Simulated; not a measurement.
Results of a calculation; reference values are marked as such.
The nobelium ion No2+ inside a hard spherical wall (all orbitals vanish at R), configuration held at [Rn] 5f14 and not refilled when levels cross. Code: a radial shooting solver on a logarithmic mesh with Libxc functionals. Model: scalar-relativistic Kohn-Sham, LDA (Slater exchange, VWN5 correlation), spin-unpolarised, spherical densities, point nucleus. Eigenvalues in eV, with the zero of energy where the potential of the charges vanishes at infinity; a dash marks a level that is unbound or too diffuse for the functional's potential to be trusted. A positive occupied level is held by the wall or, in an anion where self-interaction has pushed it up, behind a barrier. The pressure on the wall is -dE/dV.

R (bohr)  E (hartree)  kinetic (hartree)    e(5d)    e(6s)    e(6p)    e(5f)  e(7s, empty)  e(6d, empty)  pressure (GPa)
free      -36574.1676          45504.698  -161.75  -79.694  -41.131  -21.211       -16.277       -13.138               0
20        -36574.1676          45504.698  -161.75  -79.694  -41.131  -21.211       -16.277       -13.138        < 0.0001
12        -36574.1676          45504.697  -161.75  -79.694  -41.131  -21.211       -16.277       -13.138        < 0.0001
8         -36574.1676          45504.697  -161.75  -79.693  -41.130  -21.211       -16.263       -13.128        0.000294
7         -36574.1676          45504.698  -161.75  -79.691  -41.129  -21.209       -16.207       -13.094         0.00372
6         -36574.1673          45504.701  -161.73  -79.676  -41.115  -21.192       -15.951       -12.956          0.0518
5         -36574.1639          45504.735  -161.60  -79.566  -41.020  -21.070       -14.867       -12.409           0.843
3.5       -36574.0061          45505.981  -159.03  -77.473  -38.958  -18.687        -3.760        -6.966            79.8
3         -36573.5683          45508.872  -154.84  -74.130  -35.239  -14.788        10.993         0.253             413
2.5       -36571.8508          45518.590  -144.45  -65.654  -24.748   -4.981        46.668        17.835            2390
2         -36564.4652          45554.163  -118.65  -41.223    7.879   20.638        141.99        66.499           16900

Cost: 11 timed runs behind this took 0.26 to 0.38 s of wall time each (median 0.29 s), on one thread of Intel Xeon Platinum 8259CL. The hosts were shared with other jobs, which can slow a run.
